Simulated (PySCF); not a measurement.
## Run times: darmstadtium in even-tempered 17s14p7d4f4g

Measured wall times of calculations with PySCF 2.14 in an uncontracted even-tempered set (17 s from 14 bohr⁻², ratio 2.5; 14 p from 19 bohr⁻², ratio 2.5; 7 d from 33 bohr⁻², ratio 2.5; 4 f from 89 bohr⁻², ratio 2.7; 4 g from 130 bohr⁻², ratio 2.7), with the spin-free X2C one-electron Hamiltonian (Gaussian nucleus), run from one Python driver. Hardware: 1 thread of Neoverse-N1 on a shared host, 1.3 GiB allowed. The two-electron integrals over 158 functions were computed once and kept in memory (2.6 CPU seconds with the set-up); the times below exclude them. Kohn-Sham runs start from converged Hartree-Fock orbitals.

Launch command (the driver calls PySCF for each step listed in the task file):

```bash
OMP_NUM_THREADS=1 python atomrun3.py TASK.json OUT
```

```csv
species,step,iterations,wall time (s)
Ds⁷⁶⁺ [Ar] 3d10 4s2 4p4,LDA,5,2.8
Ds⁷⁶⁺ [Ar] 3d10 4s2 4p4,PBE,4,3.1
Ds⁷⁶⁺ [Ar] 3d10 4s2 4p4,PBE0,4,6.7
Ds⁷⁶⁺ [Ar] 3d10 4s2 4p4,r2SCAN,4,7.7
Ds⁷⁶⁺ [Ar] 3d10 4s2 4p4,PW91,4,3.1
Ds⁷⁶⁺ [Ar] 3d10 4s2 4p4,BHandHLYP,4,6.7
Ds⁷⁶⁺ [Ar] 3d10 4s2 4p4,MP2 (24 electrons),,12
```

Task: Roughly how long does UHF with spin-orbit constants take for Ds⁷⁶⁺ [Ar] 3d10 4s2 4p4 here?

Result: About 33 s.

Peak memory of the process: 1.5 GiB. Times on a shared host vary from run to run.
